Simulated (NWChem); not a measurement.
```json
[
 {"": "A", "SMILES": "[F][In]([F])[SiH3]", "formula": "InSiH3F2", "geometry optimised at": "PBE0/def2-SVP"},
 {"": "B", "SMILES": "[Cl][In]([Cl])[GeH3]", "formula": "InGeH3Cl2", "geometry optimised at": "PBE-D3(BJ)/def2-SVP"},
 {"": "C", "SMILES": "[TeH][Bi]([Cl])[TeH]", "formula": "BiH2Te2Cl", "geometry optimised at": "PBE0/def2-SVP"},
 {"": "D", "SMILES": "[O]=[Cr](=[O])([F])[SH]", "formula": "CrHSO2F", "geometry optimised at": "PBE0/def2-SVP"}
]
```

Q: Rank by dipole moment, lowest first, as NWChem gives it at TPSSh/def2-SVP; def2 core potentials past Kr. Flexible species stand in one conformer each, which need not be the lowest.

A: D (1.98 D), C (2.80 D), B (3.89 D), A (4.39 D)
